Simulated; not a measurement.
`[SiH3][SiH2]BC=S` + `OBF` → `FBO[SiH2][SiH3]` + `BC=S`  (cleavage of the Si–B bond)

Isolated molecules relaxed with PBE0-D4/def2-TZVP; ΔE leaves out vibrations. CCSD(T)/CBS adds triple-zeta CCSD(T) − MP2 to the extrapolated MP2 energy (def2 sets, frozen cores). This one scheme is used for every species. DFT in def2-TZVPP. B3LYP here is the variant with VWN-RPA as its local correlation; programs differ in this. Each species was taken in one conformer, which may not be the lowest. Close contacts that the SMILES don't draw, and that count in the energies: S···B 2.18 Å in `[SiH3][SiH2]BC=S`; S···B 2.17 Å in `BC=S`.

`[SiH3][SiH2]BC=S`:

Cartesian coordinates in Å:
```
Si 0.394 0.594 2.013
Si -0.637 0.859 -0.071
B -0.556 -0.905 -1.045
C 0.325 -1.053 -2.262
S 1.500 -1.599 -1.278
H 1.822 0.218 1.828
H 0.343 1.845 2.820
H -0.281 -0.490 2.777
H 0.076 1.940 -0.815
H -2.048 1.299 0.130
H -1.317 -1.784 -0.757
H 0.380 -0.922 -3.338
```

`OBF`:

Z-matrix (Å, degrees):
```
B
O 1 1.344
F 1 1.332 2 120.3
H 1 1.192 2 120.1 3 -180.0
H 2 0.963 1 113.4 3 -0.0
```

`FBO[SiH2][SiH3]`:

```xyz
11

F    -2.027   -0.526   -0.500
B    -1.879   -0.721    0.812
O    -0.704   -0.472    1.401
Si    0.794    0.072    0.905
Si    0.906    0.535   -1.390
H    -2.816   -1.120    1.435
H     1.771   -0.984    1.277
H     1.086    1.290    1.702
H    -0.057    1.602   -1.764
H     0.639   -0.687   -2.193
H     2.287    1.010   -1.684
```

`BC=S`:

Z-matrix (Å, degrees):
```
B
S 1 2.172
C 1 1.526 2 48.2
H 1 1.196 2 111.9 3 -110.0
H 1 1.196 2 111.9 3 110.0
H 3 1.086 1 145.8 2 180.0
```

Is it downhill or uphill in electronic energy at CCSD(T)/CBS, and by how much? (Estimate.)

Computed: Downhill: ΔE = -75.7 kJ/mol.

What do these levels give: PBE-D4, r2SCAN-D4, PBE, r2SCAN, B3LYP, MP2/def2-TZVPP, SCS-MP2/def2-TZVPP, CCSD/def2-TZVPP, CCSD(T)/def2-TZVPP, HF/CBS(def2), MP2/CBS(def2), CCSD/CBS(def2)? (Estimate.)

Computed: PBE-D4 -50.4, r2SCAN-D4 -67.9, PBE -53.8, r2SCAN -69.0, B3LYP -81.2, MP2/def2-TZVPP -76.3, SCS-MP2/def2-TZVPP -84.6, CCSD/def2-TZVPP -81.1, CCSD(T)/def2-TZVPP -75.0, HF/CBS(def2) -111.4, MP2/CBS(def2) -77.0, CCSD/CBS(def2) -81.8 kJ/mol.

Largest T1 diagnostic among the species: 0.021, so the coupled-cluster value is less sure than usual.

From PBE to PBE0 (25 % exact exchange), in def2-TZVPP and without D4, ΔE moves by −8.4 kJ/mol. In def2-TZVPP, CCSD(T) changes the Hartree–Fock value by +33.9 kJ/mol (the triples alone add +6.1 kJ/mol) and MP2 changes it by +32.6 kJ/mol.

Wall times of runs on species here (5 to 12 atoms): PBE0-D4/def2-TZVPP single point (4 runs), 0.75 to 3.5 s each on 2 to 4 threads; PBE-D4/def2-TZVPP single point (4 runs), 0.8 to 2.8 s each on 2 to 4 threads; r2SCAN-D4/def2-TZVPP single point (4 runs), 1.4 to 5.5 s each on 2 to 4 threads; PBE0-D4/def2-TZVP relaxation (4 runs), 7.5 to 58 s each on 2 to 4 threads; PBE0-D4/def2-TZVP vibrational analysis (2 runs), 20 to 33 s each on 2 threads; CCSD(T)/def2-TZVPP single point (4 runs), 5.5 s to 2.5 min each on 2 to 4 threads. They ran on various Arm Neoverse and Intel Xeon processors (where recorded). Some hosts were shared, and the program was a development build.
